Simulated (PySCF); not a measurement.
Mayer bond orders and bond lengths

Species: trans-Mo(NH3)2(CO)4, C4H6MoN2O4 (singlet state).
Geometry (PBE0-D3(BJ)/def2-SVP, Å), atoms numbered from 1 in this order:
```xyz
17
C4H6MoN2O4 angstrom
Mo    -0.0018    0.0008    0.0049
N     -0.0278   -0.0050    2.2955
H     -0.4852    0.8223    2.6751
H      0.9073   -0.0314    2.6982
H     -0.5285   -0.8096    2.6691
N      0.0244    0.0028   -2.2860
H      0.5278    0.8054   -2.6604
H     -0.9098    0.0313   -2.6908
H      0.4799   -0.8264   -2.6635
C      2.0185   -0.0111    0.0015
O      3.1735   -0.0178    0.0017
C     -2.0219    0.0145   -0.0142
O     -3.1766    0.0221   -0.0446
C      0.0104    2.0207    0.0158
O      0.0168    3.1755    0.0277
C     -0.0146   -2.0198    0.0106
O     -0.0209   -3.1748    0.0196
```

Bond orders from the PBE0/pcSseg-1 (def2-TZVP on Mo) density (PySCF). Geometry: PBE0-D3(BJ)/def2-SVP; no solvent, vibrations or thermal averaging. Atoms past krypton carry effective core potentials; spin–orbit coupling is left out.

Q: Set the Mayer orders of the bonds beside their lengths.

A: 
```csv
bond,length (Å),Mayer order
Mo1–N2,2.291,0.316
Mo1–N6,2.291,0.317
Mo1–C10,2.020,1.002
Mo1–C12,2.020,1.002
Mo1–C14,2.020,1.002
Mo1–C16,2.021,1.001
N2–H3,1.019,0.939
N2–H4,1.018,0.939
N2–H5,1.019,0.939
N6–H7,1.019,0.939
N6–H8,1.019,0.939
N6–H9,1.019,0.939
C10–O11,1.155,2.141
C12–O13,1.155,2.141
C14–O15,1.155,2.141
C16–O17,1.155,2.142
```

Q: Sum the orders of all bonds at each heavy atom with more than one neighbour.

A: Mo1 4.640, N2 3.133, N6 3.134, C10 3.143, C12 3.143, C14 3.143, C16 3.143. Orders between atoms that aren't bonded are not in these sums.

The Mayer order sums products of elements of PS (density times overlap matrix) between the two atoms' basis functions, so it depends on the basis set.

These values come from a run that also computed NMR shieldings. On an Intel Xeon at 2.50 GHz with one thread, shared host with 64 logical CPUs at a one-minute load of 61, this took 3.2 min (grids of density and orbitals included) and 1.4 GiB of memory at its peak.
